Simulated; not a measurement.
The numbers below are computed, except where a source is named.
Os38+, configuration [Kr] 4d2 (the NIST ground configuration).

Code: a radial shooting solver on a logarithmic mesh with Libxc functionals. Model: scalar-relativistic Kohn-Sham, PBE, spin-unpolarised, spherical densities, finite nucleus; Fermi nuclear charge, rms radius 5.4126 fm.

Energy parts (hartree):
| part | energy |
|---|---|
| total | -16380.7025 |
| kinetic | 18244.1160 |
| electron-nucleus | -38095.1575 |
| Hartree | 3741.9122 |
| exchange-correlation | -271.5732 |

Orbitals (lengths in bohr, moments of r in powers of bohr):
orbital,occ.,eigenvalue (hartree),<1/r>
1s,2,-2775.153,90.42
2s,2,-534.1493,21.18
2p,6,-473.1998,19.06
3s,2,-169.7370,7.934
3p,6,-151.7792,7.305
3d,10,-132.1289,6.890
4s,2,-76.06091,3.763
4p,6,-69.45194,3.507
4d,2,-61.77380,3.285

The highest occupied level is 4d at -1681.0 eV. Summed over all electrons, <r^2> = 2.564 bohr^2, which gives a Langevin (diamagnetic) susceptibility term of -2.03 x 10^-6 cm^3/mol. For comparison, the ionisation energy in NIST's Atomic Spectra Database is 1720 eV (theoretical). In exact Kohn-Sham theory the highest level is minus the ionisation energy, but local and semilocal functionals leave it too shallow, through self-interaction and a potential that decays too fast; potentials with the right tail come closer. The electron density at the nucleus is 1.791e+06 e/bohr^3 (large components only).

Beside tabulated values, note that spin-unpolarised runs miss the spin-polarisation part of the exchange energy of open shells.

Time and hardware: the run behind this took 0.13 s (wall time) on one thread (processor not recorded).
